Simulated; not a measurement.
Polarisabilities and homonuclear dispersion coefficients (atomic units). Level of theory: scalar-relativistic Kohn-Sham, LDA (Slater exchange, Perdew-Wang correlation), spin-polarised, spherical densities, finite nucleus; open shells are filled with parallel spins first (spin-orbit coupling, left out, can overturn this in heavy ions); Fermi nuclear charge, rms radius of each element as measured or else 0.836 A^(1/3) + 0.57 fm (a radial shooting solver on a logarithmic mesh with Libxc functionals). Response by self-consistent Sternheimer equations with the Hartree and adiabatic LDA kernel, the relativistic mass of each level held fixed and spin-orbit coupling left out. For heavy and open-shell atoms this level of theory can miss by tens of per cent. "Uncoupled" leaves out the induced potential. Quadrupole and octupole values are given only where no p, d or f shell is open.

species      configuration  alpha1 (bohr^3)  alpha1, uncoupled     C6  recommended alpha1
Sc+           [Ar] 3d1 4s1            52.78              70.70  344.9                   -
Nd            [Xe] 4f4 6s2            188.8              417.5   3125          208 +/- 20
Rb2+     [Ar] 3d10 4s2 4p5            6.650              10.49  33.14                   -
Bk            [Rn] 5f9 7s2            123.8              236.2   1816          125 +/- 25
Cu2+              [Ar] 3d9            3.250              4.127  8.991                   -
Es           [Rn] 5f11 7s2            113.6              205.5   1597          118 +/- 20
Al            [Ne] 3s2 3p1            65.84              95.87  578.9          57.8 +/- 1

Recommended values: Schwerdtfeger and Nagle, table of static dipole polarisabilities (2023 update), measured or computed.

Time and hardware: 7 timed runs behind this took 0.43 to 3.4 s of wall time each (median 1.5 s), on one thread (processor not recorded).
